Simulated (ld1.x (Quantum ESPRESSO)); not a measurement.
## Pseudopotential generation for F: PAW, LDA (PZ), non-relativistic.

fluorine (F), PAW, made with ld1.x (Quantum ESPRESSO) 7.5 (LDA (PZ), non-relativistic). Core [He], reference 2s1.5 2p5.5. Waves: 2s (bound): rcut 0.50, rcutus 0.65 bohr; 2s channel at -1.5 Ry: rcut 0.50, rcutus 0.65 bohr; 2p (bound): rcut 1.70, rcutus 2.05 bohr; 2p channel at 0.2 Ry: rcut 1.70, rcutus 2.05 bohr. Local part: all-electron potential smoothed inside 1.65 bohr (lloc = -1). Core correction: a·sin(br)/r model core, default radius (core density twice the valence density). Augmentation charge: PSQ, inside the norm-conserving radii.

All-electron outer shells of the reference configuration (LDA (PZ), non-relativistic, ld1.x):

```tsv
shell	level (eV)	outermost node (bohr)	outermost maximum (bohr)
2s	-29.81	0.24	0.77
2p	-11.51	–	0.71
```

Question: Is the overlap operator S = 1 + Σ q|β⟩⟨β| positive definite (Bessel basis up to 400 Ry)?

Answer: No: its lowest eigenvalue is -25.251, in the s channel, so the generalised eigenproblem breaks down once the basis is large enough.

Its largest configuration-test error is -7.8 meV (2s2 2p4.5). 4 of 9 tests not solved or not reliable. Not counted: 2s2 2p4 (solver errors, printed error -397 eV); 2s2 2p3 (solver errors, printed error -282 eV); 2s2 2p2 (solver errors, printed error -166 eV); 1 more.

The ghost test of this file was not conclusive. Its overlap operator is not positive definite in a basis up to 400 Ry (lowest eigenvalue s -25.25), so the file is unfit for use: the generalised eigenproblem breaks down once the basis is large enough, and its test numbers describe a broken file.

Timing: the run behind this took 1.4 s on one thread (processor not recorded).
